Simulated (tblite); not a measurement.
C6H13AsSi.
SMILES with atom numbers: `[CH2:1]=[CH:2][Si@:3]([CH3:4])([AsH2:5])[C:6](=[CH2:7])[CH3:8]` (hydrogens: H9, H10 on C1; H11 on C2; H12, H13, H14 on C4; H15, H16 on As5; H17, H18 on C7; H19, H20, H21 on C8)

Computed with GFN2-xTB (tblite), gas phase: L-BFGS steps from a force-field or distance-geometry start until the largest atomic force falls under 0.01 eV/Å.

Step 12: E = -638.8557 eV
```
atom  x, y, z in Å  |  force x, y, z in eV/Å
C1     -2.1138    1.8717   -0.1395    0.003   0.031   0.037
C2     -1.9090    0.5793   -0.3177    0.008   0.003  -0.062
Si3    -0.4126   -0.3540    0.3723    0.317   0.122  -0.027
C4     -0.8204   -2.1960    0.1236   -0.036  -0.063  -0.040
As5    -0.5012   -0.0540    2.7229    0.109   0.059   0.080
C6      1.1321   -0.0067   -0.7395   -0.262  -0.013   0.215
C7      1.1880   -0.4010   -2.0026    0.016  -0.036  -0.116
C8      2.2894    0.6973   -0.1076    0.009  -0.026  -0.022
H9     -1.3950    2.4744    0.3915    0.047   0.090   0.072
H10    -2.9842    2.3948   -0.4985   -0.064   0.026  -0.069
H11    -2.6441    0.0007   -0.8587   -0.079   0.004  -0.058
H12    -0.1967   -2.8275    0.7518   -0.045  -0.026  -0.026
H13    -1.8612   -2.3740    0.3774    0.007  -0.105   0.055
H14    -0.6728   -2.4925   -0.9081   -0.004  -0.102  -0.002
H15    -0.2741    1.4279    2.7609   -0.060   0.019  -0.196
H16     0.9643   -0.2051    3.0206    0.023  -0.116  -0.144
H17     0.3837   -0.9086   -2.5080   -0.072   0.012   0.120
H18     2.0642   -0.2344   -2.6126    0.036   0.053   0.008
H19     2.0020    1.6975    0.2067   -0.071   0.035   0.136
H20     2.6299    0.1367    0.7591   -0.006   0.030   0.186
H21     3.1226    0.7903   -0.7945    0.124   0.004  -0.148
```

Step 13: E = -638.8658 eV
```
atom  x, y, z in Å  |  force x, y, z in eV/Å
C1     -2.1117    1.8760   -0.1372   -0.016   0.040   0.029
C2     -1.9044    0.5830   -0.3130   -0.009   0.043  -0.102
Si3    -0.4106   -0.3585    0.3664    0.191   0.072   0.084
C4     -0.8214   -2.2024    0.1265   -0.035  -0.055  -0.061
As5    -0.5013   -0.0583    2.7046    0.165   0.108   0.185
C6      1.1279   -0.0082   -0.7294   -0.047   0.032   0.041
C7      1.1840   -0.3999   -1.9948    0.009  -0.013  -0.065
C8      2.2883    0.6986   -0.1007    0.043  -0.018  -0.034
H9     -1.3998    2.4874    0.3956    0.035   0.040   0.052
H10    -2.9840    2.3941   -0.5031   -0.031   0.007  -0.046
H11    -2.6369    0.0053   -0.8581   -0.097   0.005  -0.062
H12    -0.1953   -2.8344    0.7532   -0.060   0.000  -0.038
H13    -1.8624   -2.3830    0.3811    0.033  -0.085   0.055
H14    -0.6752   -2.4977   -0.9058   -0.006  -0.120  -0.006
H15    -0.2688    1.4245    2.7359   -0.077   0.001  -0.189
H16     0.9674   -0.2059    2.9989   -0.004  -0.127  -0.135
H17     0.3766   -0.9054   -2.4976   -0.058   0.006   0.107
H18     2.0588   -0.2314   -2.6065    0.026   0.049   0.014
H19     2.0022    1.7033    0.2087   -0.061  -0.055   0.146
H20     2.6355    0.1366    0.7654   -0.050   0.093   0.134
H21     3.1222    0.7933   -0.7906    0.050  -0.021  -0.110
```

Step 14: E = -638.8742 eV
```
atom  x, y, z in Å  |  force x, y, z in eV/Å
C1     -2.1104    1.8799   -0.1349   -0.025   0.032   0.010
C2     -1.9007    0.5865   -0.3113   -0.006   0.060  -0.108
Si3    -0.4060   -0.3607    0.3634   -0.021  -0.004   0.158
C4     -0.8226   -2.2076    0.1276   -0.021  -0.025  -0.060
As5    -0.4994   -0.0602    2.6949    0.172   0.120   0.219
C6      1.1244   -0.0087   -0.7219    0.171   0.061  -0.124
C7      1.1812   -0.3992   -1.9894   -0.003   0.018   0.016
C8      2.2883    0.6994   -0.0961    0.060  -0.002  -0.024
H9     -1.4029    2.4979    0.3996    0.007  -0.010   0.023
H10    -2.9843    2.3938   -0.5074    0.008  -0.008  -0.015
H11    -2.6333    0.0091   -0.8587   -0.075   0.025  -0.048
H12    -0.1954   -2.8398    0.7535   -0.052   0.012  -0.037
H13    -1.8628   -2.3919    0.3851    0.044  -0.054   0.046
H14    -0.6772   -2.5044   -0.9042   -0.011  -0.121  -0.013
H15    -0.2657    1.4222    2.7130   -0.075   0.003  -0.171
H16     0.9702   -0.2087    2.9795    0.003  -0.124  -0.115
H17     0.3699   -0.9029   -2.4877   -0.039   0.002   0.085
H18     2.0551   -0.2281   -2.6017    0.009   0.038   0.015
H19     2.0013    1.7064    0.2132   -0.039  -0.122   0.125
H20     2.6386    0.1386    0.7729   -0.075   0.132   0.060
H21     3.1228    0.7952   -0.7898   -0.030  -0.037  -0.044
```

Step 15: E = -638.8841 eV
```
atom  x, y, z in Å  |  force x, y, z in eV/Å
C1     -2.1094    1.8848   -0.1322   -0.025   0.006  -0.020
C2     -1.8967    0.5913   -0.3118    0.003   0.061  -0.087
Si3    -0.4009   -0.3626    0.3630   -0.247  -0.082   0.182
C4     -0.8242   -2.2131    0.1277   -0.001   0.007  -0.044
As5    -0.4951   -0.0606    2.6901    0.136   0.106   0.207
C6      1.1234   -0.0077   -0.7153    0.314   0.061  -0.229
C7      1.1783   -0.3982   -1.9842   -0.011   0.053   0.095
C8      2.2899    0.7003   -0.0916    0.060   0.017   0.000
H9     -1.4063    2.5090    0.4044   -0.027  -0.061  -0.009
H10    -2.9848    2.3936   -0.5125    0.044  -0.013   0.020
H11    -2.6309    0.0139   -0.8604   -0.029   0.057  -0.025
H12    -0.1970   -2.8455    0.7528   -0.023   0.017  -0.024
H13    -1.8623   -2.4031    0.3904    0.040  -0.012   0.029
H14    -0.6796   -2.5146   -0.9028   -0.019  -0.103  -0.022
H15    -0.2634    1.4201    2.6843   -0.056   0.022  -0.140
H16     0.9740   -0.2140    2.9560    0.041  -0.108  -0.082
H17     0.3617   -0.9003   -2.4752   -0.011   0.002   0.054
H18     2.0514   -0.2238   -2.5965   -0.008   0.021  -0.002
H19     1.9993    1.7071    0.2210   -0.010  -0.150   0.082
H20     2.6402    0.1437    0.7827   -0.079   0.140  -0.021
H21     3.1235    0.7965   -0.7903   -0.090  -0.040   0.036
```

Q: Estimate the geometry and energy of step 16. (The exact step hangs on the optimiser's Hessian estimate; all steps are aligned on step 15, rigid shifts and turns removed.)

A: E = -638.8954 eV, largest force 0.419 eV/Å
```
atom  x, y, z in Å  |  force x, y, z in eV/Å
C1     -2.1088    1.8907   -0.1294   -0.013  -0.024  -0.053
C2     -1.8918    0.5977   -0.3142    0.009   0.036  -0.044
Si3    -0.3983   -0.3656    0.3654   -0.377  -0.129   0.128
C4     -0.8262   -2.2193    0.1268    0.015   0.019  -0.021
As5    -0.4883   -0.0594    2.6897    0.068   0.072   0.159
C6      1.1264   -0.0053   -0.7094    0.287   0.018  -0.201
C7      1.1752   -0.3965   -1.9784   -0.007   0.078   0.133
C8      2.2930    0.7018   -0.0866    0.030   0.030   0.027
H9     -1.4107    2.5208    0.4099   -0.054  -0.105  -0.036
H10    -2.9846    2.3936   -0.5182    0.062  -0.004   0.048
H11    -2.6289    0.0209   -0.8631    0.022   0.086  -0.008
H12    -0.1996   -2.8519    0.7513    0.025   0.019  -0.001
H13    -1.8608   -2.4170    0.3974    0.020   0.035   0.003
H14    -0.6828   -2.5290   -0.9014   -0.030  -0.065  -0.030
H15    -0.2615    1.4184    2.6472   -0.021   0.051  -0.097
H16     0.9799   -0.2224    2.9262    0.098  -0.078  -0.040
H17     0.3517   -0.8972   -2.4593    0.026   0.006   0.020
H18     2.0470   -0.2183   -2.5907   -0.021  -0.001  -0.041
H19     1.9965    1.7049    0.2325    0.014  -0.118   0.027
H20     2.6405    0.1526    0.7945   -0.052   0.101  -0.082
H21     3.1233    0.7974   -0.7907   -0.102  -0.025   0.106
```

The energy changes by -0.0113 eV. The first-order estimate −F·Δx gives -0.0158 eV and the mean of the old and new forces, exact on a quadratic surface, -0.0113 eV. The step makes an angle of 70° with the force vector and moves no atom by more than 0.037 Å.

The cost below is that of the whole relaxation. On Intel Xeon at 2.50 GHz, one thread, no GPU, shared host, this took 5.2 s wall.
